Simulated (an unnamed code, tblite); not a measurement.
Cost and result up the ladder for (Et2In-mu-NHMe)2 (C10H28In2N2) (42 atoms). Total charge 0; singlet. Geometry: PBE-D4/def2-SVP.

Cartesian coordinates in Å:
```
In 0.583 1.679 -0.286
C -0.210 2.644 -2.100
C -1.170 1.743 -2.883
C 2.008 2.178 1.313
C 3.415 2.556 0.841
N -1.226 0.773 0.753
C -1.386 1.056 2.185
In -0.734 -1.368 0.169
C -2.192 -1.927 -1.388
C -3.596 -1.360 -1.160
C 0.070 -2.310 1.988
C 0.715 -3.683 1.778
N 1.059 -0.463 -0.899
C 2.387 -0.979 -0.547
H 0.650 2.952 -2.732
H -0.713 3.584 -1.787
H -1.580 2.243 -3.789
H -0.679 0.810 -3.234
H -2.045 1.427 -2.276
H 1.559 2.997 1.914
H 2.039 1.290 1.980
H 4.098 2.784 1.690
H 3.893 1.741 0.258
H 3.409 3.454 0.188
H -2.081 1.065 0.259
H -2.244 0.512 2.643
H -0.477 0.741 2.737
H -1.533 2.140 2.401
H -1.775 -1.569 -2.354
H -2.221 -3.035 -1.452
H -3.599 -0.249 -1.118
H -4.304 -1.644 -1.970
H -4.044 -1.716 -0.207
H -0.758 -2.372 2.726
H 0.802 -1.589 2.411
H 1.114 -4.113 2.724
H -0.004 -4.424 1.370
H 1.566 -3.640 1.066
H 0.921 -0.561 -1.915
H 3.216 -0.425 -1.045
H 2.517 -2.056 -0.799
H 2.551 -0.885 0.546
```

The unnamed code on 2 threads of AMD EPYC 7R13 on a shared host and a share (18 GiB) of an NVIDIA H100 80GB HBM3; xTB runs through tblite on one thread. Times are rough, summed over both states, and most runs start from the orbitals of an earlier one. PBE0-D4/def2-TZVP serves as the yardstick here, not as an exact answer. The other state is a doublet.

In the def2 sets In takes a core potential; there is no spin–orbit coupling. The xTB rows come from tblite. Single mean-field runs in def2-TZVP are fitted with def2-universal-jkfit. HOMO above LUMO, or a gap near zero within one spin, warns that the state may not be the lowest or that an electron is smeared out.

Raw xTB energies of ions are shifted by several eV.

```tsv
level	functions	wall time	vertical IE (eV)	difference from PBE0-D4/def2-TZVP (eV)	remarks
GFN2-xTB	94	–	11.38	3.78	–
GFN1-xTB	122	–	11.68	4.08	–
PBE-D4/def2-TZVP	640	10 s	7.13	-0.47	gap within one spin near zero (+1 doublet)
revPBE-D4/def2-TZVP	640	11 s	7.17	-0.43	gap within one spin near zero (+1 doublet)
PBE0-D4/def2-TZVP (with forces)	640	15 s	7.60	0.00	–
```
